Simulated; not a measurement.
Calculated with an electronic-structure code (gas phase, PBE0-D4/def2-TZVP geometries, no zero-point term in ΔE). CCSD(T)/CBS is the MP2 limit (def2-TZVPP, def2-QZVPP) plus CCSD(T) − MP2 in def2-TZVPP, frozen cores. This one scheme is used for every species. Functionals use def2-TZVPP. Each species was taken in one conformer, which may not be the lowest.

`CB(Cl)CN` + NH₃ → `CB(N)Cl` + CH₃NH₂  (ligand exchange at a B–C bond)

```
             level  ΔE (eV)
            PBE-D4    -1.24
         r2SCAN-D4    -1.28
           ωB97X-V    -1.28
            r2SCAN    -1.29
   CCSD/def2-TZVPP    -1.30
CCSD(T)/def2-TZVPP    -1.28
      HF/CBS(def2)    -1.41
     MP2/CBS(def2)    -1.27
```

Q: What does CCSD(T)/CBS give? (Best estimate.)

A: Computed: -1.26 eV. The listed levels differ from it by 0.02, -0.02, -0.02, -0.03, -0.04, -0.02, -0.15, -0.01 eV.

Largest T1 diagnostic among the species: 0.010.

The D4 term adds +0.05 eV with B3LYP and +0.03 eV with PBE0; it sums over pairs of atoms, weighted by their polarisabilities, and B3LYP, whose exchange is more repulsive, gets the larger term. In def2-TZVPP, CCSD(T) changes the Hartree–Fock value by +0.13 eV (the triples alone add +0.02 eV) and MP2 changes it by +0.13 eV.

B3LYP here is the variant with VWN-RPA as its local correlation; programs differ in this.

CCSD(T)/CBS has its own doubt, a few kJ/mol and more with outer-core shells, so smaller differences from it don't rank the levels.

Wall times of runs on species here (4 to 12 atoms): PBE-D4/def2-TZVPP single point (4 runs), 1.1 to 2.8 s each on 2 to 4 threads; PBE0-D4/def2-TZVP vibrational analysis (3 runs), 7.5 to 91 s each on 2 threads. They ran on AMD EPYC 7R13 or Arm Neoverse V1 (where recorded). Some hosts were shared, and the program was a development build.
